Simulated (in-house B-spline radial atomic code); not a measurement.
A radial electron density 4πr²n(r) was computed for an atom or ion in its tabulated ground configuration with an all-electron radial atomic-structure program (B-spline basis); method: Dirac-Hartree-Fock, average of configuration. Columns: r (bohr), 4πr²n(r) (electrons per bohr), bar.

```
0.000321    3.978 #
0.000386     5.25 #
0.000464    6.891 ##
0.000557    8.984 ##
0.000669    11.67 ###
0.000804    15.08 ####
0.000967    19.41 #####
 0.00116    24.72 ######
  0.0014     31.5 ########
 0.00168    39.48 ##########
 0.00202    49.08 #############
 0.00242    60.01 ###############
 0.00291    72.59 ###################
  0.0035    86.28 ######################
 0.00421    100.4 ##########################
 0.00505    113.7 #############################
 0.00607    125.4 ################################
  0.0073    133.7 ##################################
 0.00877    137.5 ###################################
  0.0105    136.4 ###################################
  0.0127      131 ##################################
  0.0152    124.5 ################################
  0.0183    120.6 ###############################
   0.022    123.8 ################################
  0.0264    135.6 ###################################
  0.0318    153.5 #######################################
  0.0382    168.6 ###########################################
  0.0459      172 ############################################
  0.0551    160.9 #########################################
  0.0662    144.4 #####################################
  0.0796    138.2 ###################################
  0.0957    149.4 ######################################
   0.115    163.8 ##########################################
   0.138    158.2 ########################################
   0.166    128.3 #################################
     0.2    99.65 #########################
    0.24    96.56 #########################
   0.288    107.2 ###########################
   0.346    101.8 ##########################
   0.416    71.82 ##################
     0.5    35.96 #########
   0.601    12.39 ###
   0.722    2.836 #
   0.868   0.4035 
    1.04    0.035 
    1.25 0.001529
```

Q: Which atom or ion is it?
A. Th33+
B. Pa33+
C. Th32+
D. Ra33+

A: A. The area under the curve, ∫4πr²n dr = ∫r·4πr²n d(ln r) on this logarithmic grid, is 57 electrons, which only this option has. The configuration is [Kr] 4d10 4f11.

Time and hardware: a run of the calculation behind this took 0.88 s on one thread (processor not recorded).
